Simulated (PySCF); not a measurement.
Species: TcO3(vinyl), C2H3O3Tc (singlet state).
Bonds: Tc1–O2, Tc1–O3, Tc1–O4, Tc1–C5, C5–C6. Hydrogens: H7 on C5; H8, H9 on C6.

Theory: PBE0-D3(BJ)/def2-SVP geometry optimisation, gas phase, def2 core potentials past Kr in PySCF 2.14.0.

Task: Give the optimised bond lengths and angles.

Result: 
```
                  bond  length (bohr)
Tc1–O2, Tc1–O3, Tc1–O4          3.148
                Tc1–C5          3.847
                 C5–C6          2.528
                 C5–H7          2.075
                 C6–H8          2.067
                 C6–H9          2.072
```

Bonds in one row agree within 0.02 bohr and their mean is given. A selection of angles:
```
    angle  degrees
O2–Tc1–O3    113.2
O2–Tc1–O4    112.1
O2–Tc1–C5    106.0
Tc1–C5–C6    123.5
Tc1–C5–H7    115.4
 C6–C5–H7    121.1
 C5–C6–H8    122.6
 C5–C6–H9    120.7
 H8–C6–H9    116.7
```

Dihedral angles: O2–Tc1–C5–C6 -119° (anticlinal).

Tc1 (technetium bonded to C and 3 O) is distorted tetrahedral (angles from 105.8° to 113.2°). All 3 O–Tc bonds measure 1.666 to 1.667 Å. Of the pairs four or more bonds apart, O3···H8 is among the closest relative to their van der Waals radii: 2.83 Å, 104 % of the sum of Bondi's values.

PBE0-D3(BJ)/def2-SVP frequencies: not computed here. Torsions: Tc1–C5–C6–H 0° and 180°.

Hardware: one thread, x86-64 server (shared host). Cost: 2.6 min wall. This is the geometry optimisation.
